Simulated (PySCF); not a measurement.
**Structure elucidation problem**

The spectra below were simulated for a compound C₆H₁₁NSi.

1H NMR (400 MHz, computed): δ 7.30 (d, 1H), 6.45 (m, 1H), 4.74 (m, 2H), 3.85 (t, 1H), 2.84 (s, 6H).

13C{1H} NMR (computed): δ 170.0 (C), 152.0 (CH), 138.8 (CH), 85.5 (CH), 41.2 (CH3).

PySCF 2.14 calculation with shielding tensors at PBE0/pcSseg-1 (GIAO) and GFN2-xTB geometry; no solvent, relativity neglected, single conformer, one averaged value for each set of equivalent atoms.

Chemical shifts δ = σref − σ; 1H and 13C vs TMS, all at this level.

**Question.** Which candidate is it?
A. C#C[Si@H](/C=C\C)NC
B. C=CC/N=C\C(=C)[SiH3]
C. CN(C)C1=C[SiH2]C=C1
D. C#C[C@](C)(C=C)N[SiH3]
E. N#C[C@H]1CCCC[SiH2]1
F. C#C[Si@]1(C)C[C@@H](N)C1

**Answer.** C. 

Rings plus π bonds: 3 (1 ring in the answer). 5 carbon signals for 6 carbons: some carbons are equivalent by symmetry or fast rotation. Carbon types of the structure: 1 × C, 3 × CH, 2 × CH3, leaving 2 H on heteroatoms. δC 170.0: alkene carbon bearing nitrogen; an sp2 carbon further deshielded by the attached heteroatom. δC 152.0, 138.8: alkene CH; an sp2 carbon of a C=C bond. δC 85.5: β carbon of an enol-ether or enamine type C=C; the O or N lone pair pushes π density onto this β carbon and shields it. δC 41.2: methyl carbon bonded to N; pulled downfield by the heteroatom. δH 2.84: hydrogen on a methyl carbon bonded to N; its carbon carries N, which withdraws density.

The others: N#C[C@H]1CCCC[SiH2]1 would give 6 carbon signals, not 5; C#C[Si@H](/C=C\C)NC would give 6 carbon signals, not 5; C=CC/N=C\C(=C)[SiH3] would give 6 carbon signals, not 5; C#C[Si@]1(C)C[C@@H](N)C1 has carbons computed at 103.6, 92.5, 46.9, 28.6, 1.7, with a different DEPT pattern; C#C[C@](C)(C=C)N[SiH3] would give 6 carbon signals, not 5.

Shifts are as computed. Against solution values, carbons near 30 ppm lie about +3 ppm off and those near 130 ppm about +5 ppm. Of 1211 compounds with measured shifts, 218 miss one by over three times the rms of a fit or turn the order of signals round; such compounds aren't used in these exercises. No couplings were computed; multiplicities are counted from neighbouring protons, with m where these are inequivalent, close in shift, in a saturated or five-membered ring or joined by F or P, and br s for small geminal =CH2 splittings.

Cost: 6 timed runs behind this (PBE0/pcSseg-1 NMR shielding; inputs of 19 atoms) needed 25 s to 2.1 min of wall time each (median 62 s), on one thread of various AMD EPYC, Arm Neoverse and Intel Xeon processors. The hosts were shared, so the times are rough.
